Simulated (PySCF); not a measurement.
Match each property card to its molecule.

Structures:
1. `C#Cc1nccn1[SiH2]OC`
2. `C=COC(=O)CCOC`
3. `O=CNC1=C[SiH2]C=C1`
4. `CC(C)CF`

Card P (geometry PBE0-D3(BJ)/def2-SVP):
* Rotational constants A, B, C: 7.139, 0.569, 0.532 GHz
* Static isotropic polarisability (PBE0/def2-SVPD): 89.2 au
* HOMO energy (PBE0/def2-SVPD): -7.44 eV
* Lowest singlet excitation (TDDFT PBE0/def2-SVPD): 5.82 eV (213 nm, f = 0.001)
* Strongest line among the 10 lowest singlet transitions (TDDFT PBE0/def2-SVPD): S2 at 6.15 eV (202 nm, f = 0.276)
* Isotropic shieldings of nuclei other than C and H, by class (GIAO PBE/pcSseg-1): -92 (1 O), 55 (1 O), 300 (1 O) ppm

Card Q (geometry PBE0-D3(BJ)/def2-SVP):
* Rotational constants A, B, C: 1.904, 0.822, 0.580 GHz
* Static isotropic polarisability (PBE0/def2-SVPD): 113.8 au
* Lowest triplet excitation (Tamm–Dancoff) (TDA PBE0/def2-SVPD): 3.47 eV
* Lowest singlet excitation (TDDFT PBE0/def2-SVPD): 5.10 eV (243 nm, f = 0.300)
* Isotropic shieldings of nuclei other than C and H, by class (GIAO PBE0/pcSseg-1): -65 (1 N), 69 (1 N), 333 (1 O), 375 (1 Si) ppm

Card R (geometry PBE0-D3(BJ)/def2-SVP):
* Rotational constants A, B, C: 4.119, 1.092, 0.872 GHz
* Static isotropic polarisability (PBE0/def2-SVPD): 96.9 au
* Point group: Cs
* Dipole moment (PBE0/def2-SVPD): 3.94 D
* Isotropic shieldings of nuclei other than C and H, by class (GIAO B3LYP/pcSseg-1): 88 (1 N), -146 (1 O), 375 (1 Si) ppm
* Lowest triplet excitation (Tamm–Dancoff) (TDA PBE0/def2-SVPD): 2.58 eV

Card S (geometry PBE0-D3(BJ)/def2-SVP):
* Rotational constants A, B, C: 6.300, 4.013, 3.199 GHz
* Static isotropic polarisability (wB97X-D/def2-SVPD): 51.9 au
* Point group: Cs
* Lowest singlet excitation (TDDFT wB97X-D/def2-SVPD): 9.12 eV (136 nm, f = 0.049)
* Strongest line among the 10 lowest singlet transitions (TDDFT wB97X-D/def2-SVPD): S9 at 10.25 eV (121 nm, f = 0.096)
* Lowest triplet excitation (Tamm–Dancoff) (TDA wB97X-D/def2-SVPD): 8.91 eV

Species are written as SMILES; each is one conformer at its optimised geometry, gas phase, non-relativistic unless stated. Electronic properties by PySCF. NMR classes are plain means over equivalent atoms (diastereotopic ones count apart unless rotation or inversion swaps them), as if these changed places fast.

**Question.** Which card belongs to which structure?

**Answer.** P = 2, Q = 1, R = 3, S = 4. What ties each card to its structure:
- 1 (card Q), C6H8N2OSi, monoisotopic mass 152.0 u, 10 heavy atoms: an asymmetric top with C = 0.580 GHz; polarisability 113.8 au for 80 electrons.
- 2 (card P), C6H10O3, monoisotopic mass 130.1 u, 9 heavy atoms: an asymmetric top with C = 0.532 GHz, the lowest such constant on the cards; polarisability 89.2 au for 70 electrons.
- 3 (card R), C5H7NOSi, monoisotopic mass 125.0 u, 8 heavy atoms: an asymmetric top with C = 0.872 GHz; polarisability 96.9 au for 66 electrons; dipole 3.94 D.
- 4 (card S), C4H9F, monoisotopic mass 76.1 u, 5 heavy atoms: an asymmetric top with C = 3.199 GHz, the highest such constant on the cards; polarisability 51.9 au for 42 electrons.

Wall times: B3LYP/pcSseg-1 NMR shielding (15 atoms), 44 s; PBE/pcSseg-1 NMR shielding (19 atoms), 70 s; PBE0/pcSseg-1 NMR shielding (18 atoms), 74 s; TDDFT wB97X-D/def2-SVPD (14 atoms), 1.7 min; PBE0-D3(BJ)/def2-SVP geometry optimisation (4 runs, 14 to 19 atoms), 17 s to 4.5 min each; TDDFT PBE0/def2-SVPD (3 runs, 15 to 19 atoms), 3.7 to 9.6 min each. They ran on one thread of Arm Neoverse N1 or Arm Neoverse V1. The times give a sense of scale, and aren't a controlled comparison. The hosts were shared with other jobs, which can slow a run.
